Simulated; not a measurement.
Isomers of C3H11GeN (singlet), relaxed with PBE0-D4/def2-SVP; total energies from the program at r2SCAN0-D4/def2-TZVP.

```json
{"isomer": "A", "description": "GeH2Me(NMe2) (C3H11GeN)", "energy (Eh)": "-2252.60172"}
{"isomer": "B", "description": "Ge(NMeEt)H3 (C3H11GeN)", "energy (Eh)": "-2252.59102"}
{"isomer": "C", "description": "GeH2Me(NHEt) (C3H11GeN)", "energy (Eh)": "-2252.61514"}
{"isomer": "D", "description": "GeHMe2(NHMe) (C3H11GeN)", "energy (Eh)": "-2252.62463"}
```

Question: Work out the relative energies (1 Eh = 2625.5 kJ/mol) and the Boltzmann populations at 800 K from electronic energies alone (R = 8.314 J/mol/K).

Answer: ΔE: A 60.2, B 88.2, C 24.9, D 0.0 kJ/mol. RT = 6.65 kJ/mol. Factors exp(−ΔE/RT): A 0.000117, B 1.74e-06, C 0.0237, D 1; sum 1.024. Populations: A 0.0 %, B 0.0 %, C 2.3 %, D 97.7 %. Zero-point energy, vibrational entropy and symmetry numbers are left out and can shift these; an error of 4 kJ/mol changes a ratio by a factor of 1.8. Over the other density-functional and correlated levels in def2 sets, the gap between D and C ranges from 12 to 31 kJ/mol.

Timing: 4 timed runs behind this (r2SCAN0-D4/def2-TZVP single point; inputs of 16 atoms) took 6 to 6.5 s of wall time each, on 4 threads of Arm Neoverse V1. Launch command: `dft run in.yaml --threads 4 --pin off --events-out ev --progress --plain --max-ram 4787MiB`. The hosts were shared, and the program was a development build.
